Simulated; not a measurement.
Reaction (formal exchange of groups at the Se–C bond): `N[SiH2]C(=O)[SeH]` + `BF` → `FB[SeH]` + `N[SiH2]C=O`

Program: an electronic-structure code. Geometries: PBE0-D4/def2-TZVP. ΔE: electronic, gas phase. CBS: MP2 limit from def2 TZ/QZ plus the TZ coupled-cluster correction, frozen cores. This one scheme is used for every species. DFT in def2-TZVPP. For Se outer-core shells are correlated without core-valence functions, which leaves a few kJ/mol of doubt a bond. Scalar relativity is left out up to krypton. One conformer a species, not always the lowest.

| level | ΔE (eV) |
| --- | --- |
| PBE-D4 | -0.45 |
| r2SCAN-D4 | -0.48 |
| PBE0-D4 | -0.55 |
| ωB97X-V | -0.60 |
| PBE0 | -0.59 |
| HF/def2-TZVPP | -0.71 |
| SCS-MP2/def2-TZVPP | -0.54 |
| CCSD/CBS(def2) | -0.64 |

(1) What does CCSD(T)/CBS give? (Best estimate.)

Largest T1 diagnostic among the species: 0.014.

## Answers

(1) The calculation gave: -0.58 eV. The listed levels differ from it by 0.13, 0.10, 0.03, -0.02, -0.01, -0.13, 0.04, -0.06 eV.

From PBE to PBE0 (25 % exact exchange), in def2-TZVPP and without D4, ΔE moves by −0.10 eV. In def2-TZVPP, CCSD(T) changes the Hartree–Fock value by +0.13 eV (the triples alone add +0.06 eV) and MP2 changes it by +0.18 eV. The D4 term adds +0.06 eV with B3LYP and +0.04 eV with PBE0; it sums over pairs of atoms, weighted by their polarisabilities, and B3LYP, whose exchange is more repulsive, gets the larger term.

B3LYP here is the variant with VWN-RPA as its local correlation; programs differ in this.

CCSD(T)/CBS has its own doubt, a few kJ/mol and more with outer-core shells, so smaller differences from it don't rank the levels.

Wall-clock times of runs on species here (4 to 10 atoms): PBE-D4/def2-TZVPP single point (4 runs), 0.4 to 2.8 s each; r2SCAN-D4/def2-TZVPP single point (4 runs), 0.7 to 5.5 s each; PBE0-D4/def2-TZVP relaxation (4 runs), 1.9 to 65 s each; CCSD(T)/def2-TZVPP single point (4 runs), 0.8 s to 2.4 min each. They ran on 2 to 4 threads of Arm Neoverse V1 or Intel Xeon Platinum 8488C (where recorded). Some hosts were shared, and the program was a development build.
